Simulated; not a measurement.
Consider the ligand exchange at the Si–Te bond: `[SiH3][TeH]` + `OC(O)=S` → `OC(=S)O[SiH3]` + H₂Te.

Gas-phase electronic energies from the program, PBE0-D4/def2-TZVP geometries. CCSD(T)/CBS adds triple-zeta CCSD(T) − MP2 to the extrapolated MP2 energy (def2 sets, frozen cores). Functionals use def2-TZVPP. def2 core potentials past Kr. For Te outer-core shells are correlated without core-valence functions, which leaves a few kJ/mol of doubt a bond. One conformer a species, not always the lowest.

CCSD(T)/CBS gives -35.5 kJ/mol.

Task: Another level gave -38.0 kJ/mol. Which?
A. PBE-D4/def2-TZVPP
B. HF/def2-TZVPP
C. r2SCAN/def2-TZVPP
D. B2PLYP/def2-TZVPP

Result: D. B2PLYP -38.0, r2SCAN -32.1, HF/def2-TZVPP -44.9, PBE-D4 -23.3 kJ/mol.

Largest T1 diagnostic among the species: 0.016.

The D4 term adds −3.6 kJ/mol with B3LYP and −2.0 kJ/mol with PBE0; it sums over pairs of atoms, weighted by their polarisabilities, and B3LYP, whose exchange is more repulsive, gets the larger term. In def2-TZVPP, CCSD(T) changes the Hartree–Fock value by +3.8 kJ/mol (the triples alone add +0.6 kJ/mol) and MP2 changes it by +7.0 kJ/mol.

B3LYP here is the variant with VWN-RPA as its local correlation; programs differ in this.

CCSD(T)/CBS has its own doubt, a few kJ/mol and more with outer-core shells, so smaller differences from it don't rank the levels.

Wall-clock times of runs on species here (3 to 9 atoms): PBE-D4/def2-TZVPP single point (4 runs), 0.3 to 2.6 s each on 2 to 4 threads; PBE0-D4/def2-TZVP vibrational analysis (3 runs), 1.5 to 53 s each on 2 threads. They ran on Arm Neoverse V1 or Intel Xeon Platinum 8581C (where recorded). Some hosts were shared with other jobs. The program was a development build.
